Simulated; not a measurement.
Reactions of C4H12MgN2 (`C[N](C)[Mg][N](C)C`).

Calculated with an electronic-structure code (gas phase, PBE0-D4/def2-TZVP geometries, no zero-point term in ΔE). CCSD(T)/CBS adds triple-zeta CCSD(T) − MP2 to the extrapolated MP2 energy (def2 sets, frozen cores). This one scheme is used for every species. No spin–orbit coupling; open shells (•) take unrestricted orbitals. For Mg outer-core shells are correlated without core-valence functions, which leaves a few kJ/mol of doubt a bond. Each species was taken in one conformer, which may not be the lowest.

Problem. Order these by ΔE at CCSD(T)/CBS, lowest first. (Estimate.)
A. `C[N](C)[Mg][N](C)C` → `C[N](C)[Mg]`• + `C[N]C`•
B. `C[N](C)[Mg][N](C)C` + H₂O → `C[N](C)[Mg][OH]` + `CNC`
C. `C[N](C)[Mg][N](C)C` + NH₃ → `C[N](C)[Mg][NH2]` + `CNC`
D. `C[N](C)[Mg][N](C)C` + H–F → `C[N](C)[Mg][F]` + `CNC`
E. `C[N](C)[Mg][N](C)C` + H₂S → `C[N](C)[Mg][SH]` + `CNC`
F. `C[N](C)[Mg][N](C)C` + H₂ → `C[N](C)[MgH]` + `CNC`
G. `C[N](C)[Mg][N](C)C` + CH₄ → `[CH3][Mg][N](C)C` + `CNC`
H. `C[N](C)[Mg][N](C)C` → `C[N](C)[MgH]` + `C=NC`

Solution. D (-1.35 eV), E (-0.92 eV), B (-0.73 eV), C (-0.10 eV), F (+0.30 eV), G (+0.65 eV), H (+1.64 eV), A (+3.23 eV).

Largest T1 diagnostic: 0.014, for `C[N]C`•.

Wall-clock times of runs on species here: PBE0-D4/def2-TZVP vibrational analysis (16 runs), 0.15 s to 11 min each. They ran on 2 to 4 threads of various AMD EPYC, Arm Neoverse and Intel Xeon processors (where recorded). Some shared hosts; development build.
